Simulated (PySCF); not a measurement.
The multiplicity was assumed; other spin states weren't computed.

Excitations are Tamm–Dancoff values on a coarser integration grid. The basis has no diffuse functions, so Rydberg states are missing or too high.

Z-matrix (Å, degrees):
```
B
O 1 1.4068
O 1 1.4068 2 115.86
B 3 1.4068 1 94.34 2 70.34
O 4 1.4068 3 115.86 1 -70.34
O 4 1.4068 3 115.86 1 70.34
B 6 1.4068 4 94.34 3 -70.34
O 7 1.4068 6 115.86 4 70.34
B 5 1.4068 4 94.34 3 70.34
O 9 1.4068 5 115.86 4 70.34
```
Charge 0, multiplicity 1.

Q: What is the computed HOMO, HOMO–LUMO gap, dipole moment, total energy and S1 excitation (TDA) (ωB97X-D3(BJ)/def2-SVP // B3LYP-D3(BJ)/def2-SVP in PySCF)?

A: 
The HOMO is -11.60 eV. The HOMO–LUMO gap is 10.36 eV and the dipole moment is 0.000 e·Å. The total energy is -550.8203 Ha. The S1 excitation (TDA) comes out as 4.46 eV.
